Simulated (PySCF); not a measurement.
C2H8GaN (SMILES [CH3][Ga]([CH3])[NH2]), singlet, at a GFN2-xTB geometry (such geometries of metal compounds can be far from the true shape); PySCF with M062X/6-31G, IEF-PCM(water).

The PySCF input:
```python
from pyscf import gto, scf, dft, solvent

mol = gto.M(
    atom='''
Ga   -0.007613    0.004597   -0.007181
C    -1.478842   -1.387786   -0.184939
H    -1.051686   -2.366721   -0.415603
H    -2.187884   -1.126678   -0.973419
H    -2.031766   -1.480517    0.753206
C     0.145010    1.801208   -0.945111
H     0.398066    1.669015   -2.000028
H     0.924754    2.408539   -0.480144
H    -0.797772    2.351635   -0.900951
N     1.345046   -0.421530    1.142510
H     2.147372    0.157166    1.356623
H     1.422587   -1.284782    1.665651
''',
    basis='6-31g',
    charge=0,
    spin=0,
    verbose=4,
)

mf = dft.RKS(mol)
mf.xc = 'm062x'
mf = mf.PCM()
mf.with_solvent.method = 'IEF-PCM'
mf.with_solvent.eps = 78.3553
mf.kernel()
```

Output, abridged:

```
PySCF version 2.14.0

[INPUT] verbose = 4
[INPUT] num. atoms = 12
[INPUT] num. electrons = 58
[INPUT] charge = 0
[INPUT] spin (= nelec alpha-beta = 2S) = 0
[INPUT] symmetry False subgroup None
[INPUT] Mole.unit = angstrom
[INPUT] Symbol           X                Y                Z      unit          X                Y                Z       unit  Magmom
[INPUT]  1 Ga    -0.007613000000   0.004597000000  -0.007181000000 AA   -0.014386484986   0.008687070995  -0.013570123301 Bohr   0.0
[INPUT]  2 C     -1.478842000000  -1.387786000000  -0.184939000000 AA   -2.794606361504  -2.622535459506  -0.349484059751 Bohr   0.0
[INPUT]  3 H     -1.051686000000  -2.366721000000  -0.415603000000 AA   -1.987398509039  -4.472454503257  -0.785375846548 Bohr   0.0
[INPUT]  4 H     -2.187884000000  -1.126678000000  -0.973419000000 AA   -4.134501552318  -2.129112850573  -1.839495314448 Bohr   0.0
[INPUT]  5 H     -2.031766000000  -1.480517000000   0.753206000000 AA   -3.839481289203  -2.797771652763   1.423353055379 Bohr   0.0
[INPUT]  6 C      0.145010000000   1.801208000000  -0.945111000000 AA    0.274029185323   3.403789813376  -1.786000947314 Bohr   0.0
[INPUT]  7 H      0.398066000000   1.669015000000  -2.000028000000 AA    0.752235719501   3.153981247791  -3.779505161462 Bohr   0.0
[INPUT]  8 H      0.924754000000   2.408539000000  -0.480144000000 AA    1.747531792596   4.551479070334  -0.907340660353 Bohr   0.0
[INPUT]  9 H     -0.797772000000   2.351635000000  -0.900951000000 AA   -1.507570589847   4.443946094942  -1.702550641653 Bohr   0.0
[INPUT] 10 N      1.345046000000  -0.421530000000   1.142510000000 AA    2.541768564942  -0.796576253288   2.159030994577 Bohr   0.0
[INPUT] 11 H      2.147372000000   0.157166000000   1.356623000000 AA    4.057944967560   0.297000696093   2.563645924286 Bohr   0.0
[INPUT] 12 H      1.422587000000  -1.284782000000   1.665651000000 AA    2.688299818367  -2.427886109771   3.147624209108 Bohr   0.0

nuclear repulsion = 272.234123151748
number of shells = 42
number of NR pGTOs = 188
number of NR cGTOs = 70
basis = 6-31g
ecp = {}

******** <class 'pyscf.solvent._attach_solvent.PCMRKS'> ********
method = PCMRKS
initial guess = minao
damping factor = 0
level_shift factor = 0
DIIS = <class 'pyscf.scf.diis.CDIIS'>
diis_start_cycle = 1
diis_space = 8
diis_damp = 0
SCF conv_tol = 1e-09
SCF conv_tol_grad = None
SCF max_cycles = 50
direct_scf = True
direct_scf_tol = 1e-13
XC library pyscf.dft.libxc version 7.1.2
    S. Lehtola, C. Steigemann, M. J. T. Oliveira, and M. A. L. Marques,  SoftwareX 7, 1–5 (2018)
XC functionals = m062x
    Y. Zhao and D. G. Truhlar,  Theor. Chem. Acc. 120, 215 (2008)
    Y. Zhao and D. G. Truhlar,  Theor. Chem. Acc. 120, 215 (2008)
radial grids:
    Treutler-Ahlrichs [JCP 102, 346 (1995); DOI:10.1063/1.469408] (M4) radial grids

becke partition: Becke, JCP 88, 2547 (1988); DOI:10.1063/1.454033
pruning grids: <function nwchem_prune>
grids dens level: 3
symmetrized grids: False
atomic radii adjust function: <function treutler_atomic_radii_adjust>
small_rho_cutoff = 0
******** <class 'pyscf.solvent.pcm.PCM'> (In testing) ********

WARN: PCM is an experimental feature. It is still in testing.
Features and APIs may be changed in the future.

lebedev_order = 29 (302 grids per sphere)
eps = 78.3553
frozen = False
Set gradient conv threshold to 3.16228e-05
Initial guess from minao.
tot grids = 141512
PCM E_diel = -0.000802451958225653
Solvent Energy = -0.000802451958225653
init E= -2059.70513541494
  HOMO = -0.298358621150199  LUMO = -0.0110511294549149  gap/eV = 7.81804
PCM E_diel = -0.007610621580468
Solvent Energy = -0.007610621580468
cycle= 1 E= -2060.17958705268  delta_E= -0.474  |g|= 0.475  |ddm|= 2.97
  HOMO = -0.229232284104234  LUMO = 0.0403088099850715  gap/eV = 7.33459
PCM E_diel = -0.00407923422120201
Solvent Energy = -0.00407923422120201
cycle= 2 E= -2060.18048744322  delta_E= -0.0009  |g|= 0.489  |ddm|= 0.714
  HOMO = -0.304582200245711  LUMO = 0.0287602258028188  gap/eV = 9.07071
PCM E_diel = -0.00563266247680667
Solvent Energy = -0.00563266247680667
cycle= 3 E= -2060.23648238685  delta_E= -0.056  |g|= 0.055  |ddm|= 0.363
  HOMO = -0.299568144064976  LUMO = 0.0300379683566447  gap/eV = 8.96904
PCM E_diel = -0.00552520430970192
Solvent Energy = -0.00552520430970192
cycle= 4 E= -2060.23709862787  delta_E= -0.000616  |g|= 0.0226  |ddm|= 0.0557
  HOMO = -0.301304261072936  LUMO = 0.0305389118876951  gap/eV = 9.02991
PCM E_diel = -0.005536218248899
Solvent Energy = -0.005536218248899
cycle= 5 E= -2060.23723232923  delta_E= -0.000134  |g|= 0.00277  |ddm|= 0.0209
  HOMO = -0.301146641231995  LUMO = 0.0306333869033999  gap/eV = 9.02819
PCM E_diel = -0.00554251196937603
Solvent Energy = -0.00554251196937603
cycle= 6 E= -2060.23723426825  delta_E= -1.94e-06  |g|= 0.0016  |ddm|= 0.00379
  HOMO = -0.301255562758336  LUMO = 0.0306222293405707  gap/eV = 9.03085
PCM E_diel = -0.00554614804909623
Solvent Energy = -0.00554614804909623
cycle= 7 E= -2060.23723480648  delta_E= -5.38e-07  |g|= 0.000152  |ddm|= 0.00164
  HOMO = -0.301264462017367  LUMO = 0.0306193737869571  gap/eV = 9.03102
PCM E_diel = -0.00554688016816326
Solvent Energy = -0.00554688016816326
cycle= 8 E= -2060.23723482758  delta_E= -2.11e-08  |g|= 2.95e-05  |ddm|= 0.000462
  HOMO = -0.301261764904593  LUMO = 0.0306261194720312  gap/eV = 9.03113
PCM E_diel = -0.00554701320846469
Solvent Energy = -0.00554701320846469
cycle= 9 E= -2060.23723482804  delta_E= -4.6e-10  |g|= 2.55e-06  |ddm|= 8.45e-05
  HOMO = -0.301262314743519  LUMO = 0.0306253523167666  gap/eV = 9.03112
PCM E_diel = -0.00554700577668364
Solvent Energy = -0.00554700577668364
Extra cycle  E= -2060.23723482805  delta_E= -1.46e-11  |g|= 1.57e-06  |ddm|= 8.57e-06
converged SCF energy = -2060.23723482805
```
